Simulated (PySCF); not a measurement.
## NMR parameters of cis-Zr(SMe2)2F4

cis-Zr(SMe2)2F4, C4H12F4S2Zr.

Bonds: Zr1-S2, Zr1-F11, Zr1-S12, Zr1-F21, Zr1-F22, Zr1-F23, S2-C3, S2-C4, S12-C13, S12-C14. C3 carries H5, H6, H7; C4 carries H8, H9, H10; C13 carries H15, H16, H17; C14 carries H18, H19, H20.

GIAO calculations in PySCF 2.14 on the PBE0-D3(BJ)/def2-SVP structure: isolated species, scalar relativity only through the core potential, equivalent atoms averaged; basis pcSseg-1 (def2-TZVP on Zr).

**Question.** Give the isotropic shieldings (ppm) with KT2, PBE0.

**Answer.** 
| atoms | environment | KT2 | PBE0 |
| --- | --- | --- | --- |
| S2/S12 | sulfur bonded to 2 C, Zr | 558 | 569 |
| F11/F21 | fluorine bonded to Zr | 7.1 | 44.9 |
| F22/F23 | fluorine bonded to Zr | 11.9 | 56.0 |
| C3/C4/C13/C14 | carbon bonded to S, 3 H | 159.2 | 161.6 |
| H5/H6/H7/H8/H9/H10/H15/H16/H17/H18/H19/H20 | hydrogen on a carbon bonded to S | 28.88 | 29.00 |
| HOMO–LUMO gap (eV) | – | 4.57 | 6.84 |

**Question.** And the chemical shifts, against references computed in the same way?

**Answer.** 
| atoms | nucleus, reference | KT2 | PBE0 |
| --- | --- | --- | --- |
| S2/S12 | ³³S, CS2 | -40 | -73 |
| F11/F21 | ¹⁹F, CFCl3 | 131.5 | 132.3 |
| F22/F23 | ¹⁹F, CFCl3 | 126.7 | 121.3 |
| C3/C4/C13/C14 | ¹³C, TMS | 24.1 | 22.8 |
| H5/H6/H7/H8/H9/H10/H15/H16/H17/H18/H19/H20 | ¹H, TMS | 2.30 | 2.27 |

**Question.** Which part of the shielding of S2/S12 depends on the functional?

**Answer.** Diamagnetic: KT2 1065, PBE0 1062 ppm; paramagnetic: KT2 -506, PBE0 -493 ppm. The diamagnetic part, set mainly by inner electrons, hardly moves; the paramagnetic part goes with low-lying magnetically allowed excitations and carries the spread.

Zr is described by an effective core potential, so it has no shielding of its own here; spin–orbit effects on the atoms bonded to it, which can be large, are absent, and the values of these neighbours are rough. Unscaled 19F shifts against computed CFCl3 carry errors that often reach 10 to 50 ppm.

Wall times with 23 atoms in the input: KT2/pcSseg-1 Zr:def2-TZVP NMR shielding, 55 s; PBE0/pcSseg-1 Zr:def2-TZVP NMR shielding, 60 s. They ran on 2 threads of Intel Xeon 6975P-C. The times give a sense of scale, and aren't a controlled comparison. The hosts were shared, so the times are rough.
